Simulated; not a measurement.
Reaction (ligand exchange at a B–C bond): `OBCCO` + `[SiH3]S` → `OBS[SiH3]` + `CCO`

Gas-phase electronic energies from the program, PBE0-D4/def2-TZVP geometries. CCSD(T)/CBS is the MP2 limit (def2-TZVPP, def2-QZVPP) plus CCSD(T) − MP2 in def2-TZVPP, frozen cores. DFT in def2-TZVPP. B3LYP here is the variant with VWN-RPA as its local correlation; programs differ in this. One conformer a species, not always the lowest.

`OBCCO`:

```xyz
12

O    -0.147   -0.709    2.405
B    -0.525   -0.698    1.104
C    -0.033    0.464    0.179
C     0.266    0.057   -1.253
O     0.500    1.153   -2.114
H    -0.527   -1.436    2.904
H    -1.254   -1.569    0.696
H    -0.851    1.200    0.153
H     0.826    0.976    0.628
H    -0.589   -0.472   -1.680
H     1.117   -0.639   -1.278
H     1.218    1.674   -1.744
```

`[SiH3]S`:

Cartesian coordinates in Å:
```
Si 0.068 -0.223 -0.473
S 0.104 -0.088 1.659
H -1.310 -0.082 -1.008
H 0.593 -1.576 -0.777
H 0.933 0.808 -1.101
H -0.388 1.162 1.700
```

`OBS[SiH3]`:

```xyz
9

O    -0.419   -1.564   -1.071
B     0.373   -1.666    0.012
S     0.918   -0.316    1.114
Si   -0.068    1.428    0.372
H    -0.699   -0.666   -1.284
H     0.788   -2.745    0.308
H    -1.242    1.774    1.209
H    -0.545    1.201   -1.024
H     0.894    2.554    0.363
```

`CCO`:

Cartesian coordinates in Å:
```
C 0.263 0.809 0.331
C -0.096 -0.650 0.152
O -0.927 -0.878 -0.967
H 0.864 0.954 1.233
H -0.638 1.420 0.414
H 0.848 1.177 -0.518
H -0.663 -1.008 1.015
H 0.817 -1.260 0.091
H -0.468 -0.565 -1.751
```

Task: Is it downhill or uphill in electronic energy at CCSD(T)/CBS, and by how much? (An estimate is asked.)

Result: Computed: Downhill: ΔE = -67.2 kJ/mol.

Task: What do these levels give: PBE-D4, r2SCAN-D4, PBE0-D4, B3LYP-D4, ωB97M-V, B2PLYP, PBE0, HF/def2-TZVPP, SCS-MP2/def2-TZVPP, SCS-MP2/def2-QZVPP, MP2/CBS(def2), CCSD/CBS(def2)? (An estimate is asked.)

Result: Computed: PBE-D4 -74.0, r2SCAN-D4 -72.7, PBE0-D4 -70.9, B3LYP-D4 -69.6, ωB97M-V -64.0, B2PLYP -67.6, PBE0 -69.0, HF/def2-TZVPP -57.9, SCS-MP2/def2-TZVPP -66.6, SCS-MP2/def2-QZVPP -67.0, MP2/CBS(def2) -71.4, CCSD/CBS(def2) -63.6 kJ/mol.

Largest T1 diagnostic among the species: 0.014.

The D4 term adds −4.0 kJ/mol with B3LYP and −1.9 kJ/mol with PBE0; it sums over pairs of atoms, weighted by their polarisabilities, and B3LYP, whose exchange is more repulsive, gets the larger term. In def2-TZVPP, CCSD(T) changes the Hartree–Fock value by −8.4 kJ/mol (the triples alone add −3.7 kJ/mol) and MP2 changes it by −12.5 kJ/mol.

Wall-clock times of runs on species here (6 to 12 atoms): PBE-D4/def2-TZVPP single point (4 runs), 1.5 to 2.9 s each on 2 to 4 threads; B3LYP-D4/def2-TZVPP single point (4 runs), 2.4 to 5 s each on 2 to 4 threads; B97M-V/def2-TZVPP single point (3 runs), 4.8 to 12 s each on 2 threads; wB97M-V/def2-TZVPP single point (4 runs), 6.5 to 13 s each on 2 to 4 threads; PBE0-D4/def2-TZVP relaxation (4 runs), 7.5 to 30 s each on 2 to 4 threads; PBE0-D4/def2-TZVP vibrational analysis (3 runs), 28 s to 1.9 min each on 2 threads. They ran on Arm Neoverse V1 or Arm Neoverse V2 (where recorded). Some hosts were shared, and the program was a development build.
